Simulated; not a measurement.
`[Cl][Ga-]1([Cl])[O]C=CC=[O+]1` + H₂Se → `[Cl][Ga]([Cl])[SeH]` + `O=C/C=C\O` at 500 K and 1 bar (ligand exchange at a Ga–O bond).

Computed with an electronic-structure code on PBE0-D4/def2-TZVP structures; ΔE is electronic, products minus reactants. CCSD(T)/CBS is the MP2 limit (def2-TZVPP, def2-QZVPP) plus CCSD(T) − MP2 in def2-TZVPP, frozen cores. For Ga, Se outer-core shells are correlated without core-valence functions, which leaves a few kJ/mol of doubt a bond. Scalar relativity is left out up to krypton. One conformer a species, not always the lowest.

```json
{"species": "`[Cl][Ga-]1([Cl])[O]C=CC=[O+]1`", "CCSD(T)/CBS energy (Eh)": "-3109.96110", "H − E (kJ/mol)": "218.1", "S (J/(mol·K))": "481.5"}
{"species": "H₂Se", "CCSD(T)/CBS energy (Eh)": "-2401.89790", "H − E (kJ/mol)": "53.1", "S (J/(mol·K))": "237.8"}
{"species": "`[Cl][Ga]([Cl])[SeH]`", "CCSD(T)/CBS energy (Eh)": "-5244.95427", "H − E (kJ/mol)": "67.2", "S (J/(mol·K))": "411.0"}
{"species": "`O=C/C=C\\O`", "CCSD(T)/CBS energy (Eh)": "-266.88308", "H − E (kJ/mol)": "210.8", "S (J/(mol·K))": "335.2"}
```

H − E and S are ideal-gas, rigid-rotor, harmonic terms from PBE0-D4/def2-TZVP, for one conformer and one mirror image of each species. 1 Eh = 2625.50 kJ/mol, R = 8.31446 J/(mol·K).

Problem. By hand: ΔE, ΔH, ΔS and ΔG.

Solution. ΔE = (-5244.95427) + (-266.88308) − (-3109.96110) − (-2401.89790) = 0.02165 Eh = 56.8 kJ/mol. Δ(H − E) = 67.2 + 210.8 − 218.1 − 53.1 = 6.8, so ΔH = 63.6 kJ/mol. ΔS = 411.0 + 335.2 − 481.5 − 237.8 = 26.9 J/(mol·K). ΔG = 63.6 − 500 × (26.9)/1000 = 50.2 kJ/mol.

Problem. By hand: the equilibrium constant, and the temperature at which ΔG would vanish if ΔH and ΔS stayed fixed.

Solution. log₁₀ K = −ΔG/(RT ln 10) = -5.2. ΔG = 0 at ΔH/ΔS = 2364 K.

ΔH outweighs TΔS. A doubt of 5 kJ/mol in ΔE shifts log₁₀ K by 0.5 here. Other conformers and mirror images would add mixing entropy, several J/(mol·K) or more a flexible species. Modes under 60 cm⁻¹, often nearly free rotors, make the harmonic entropy too high. These are equilibria of isolated gas molecules and say nothing of rates. Largest T1 diagnostic: 0.018 (customary marks: 0.02 for closed shells, 0.045 for open ones).

Wall times of runs on species here (3 to 11 atoms): PBE0-D4/def2-TZVPP single point (4 runs), 0.56 to 3.9 s each on 2 to 4 threads, plus one NVIDIA H100 GPU for one of the runs; MP2/def2-QZVPP single point (3 runs), 12 to 17 s each on 2 to 4 threads, plus one NVIDIA H100 GPU for one of the runs; PBE0-D4/def2-TZVP relaxation (4 runs), 3.7 to 26 s each on 2 to 4 threads, plus one NVIDIA H100 GPU for one of the runs; PBE0-D4/def2-TZVP vibrational analysis (4 runs), 4.5 s to 3 min each on 2 to 4 threads, plus one NVIDIA H100 GPU for one of the runs. They ran on AMD EPYC 7R13 or Arm Neoverse V2 (where recorded). Some hosts and some GPUs were shared, and the program was a development build.
